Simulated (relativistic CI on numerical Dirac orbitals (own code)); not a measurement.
Method of calculation: Dirac-Coulomb-Breit CI, orbitals from a KLI potential per configuration, model QED (radiative potential, 1s self-energy scaled to tabulated hydrogen-like ionisation energies), unscaled Slater integrals (own radial code, finite nucleus).

The strongest absorption lines from the ground level of an ion, among the configurations computed and to levels below about 567 eV (vacuum wavelength in nm, gf): 2.4624 (4.1e-09), 2.5206 (1.5e-09), 2.5600 (2.3e-09), 5.1340 (0.23), 6.3612 (0.97), 8.5274 (5), 11.560 (2.7), 14.435 (0.0053).

Task: Which ion is it?
A. Th²²⁺
B. Ra²²⁺
C. Rn¹⁸⁺
D. Ra²⁰⁺

Result: D. Ra²⁰⁺ has 68 electrons and the ground level 5s²5p⁶ ¹S0; the strongest line goes to 5s²5p⁵5d ¹P°1. The pattern of lines fixes the number of electrons, and along that sequence the line energies rise steadily with the charge (about as its square where n changes within one kind of shell, about linearly where n is kept but much faster in heavy ions where fine structure, which grows about as Z⁴, sets the gap, and irregularly where shells cross), which fixes Z. Configurations outside the model, such as inner-shell arrays, can give stronger lines. At this charge energies of transitions that change n are usually good to better than 1 %, and those within a shell (Δn = 0) to a few per cent.

LS names give the leading component of a level, which can be under half, so a name can repeat, a term be missing and a line seem to break the LS rules.

Cost: the run behind this took 1.2 s (wall time) on one thread of Intel Xeon 6975P-C (Granite Rapids). The host was shared with other jobs.
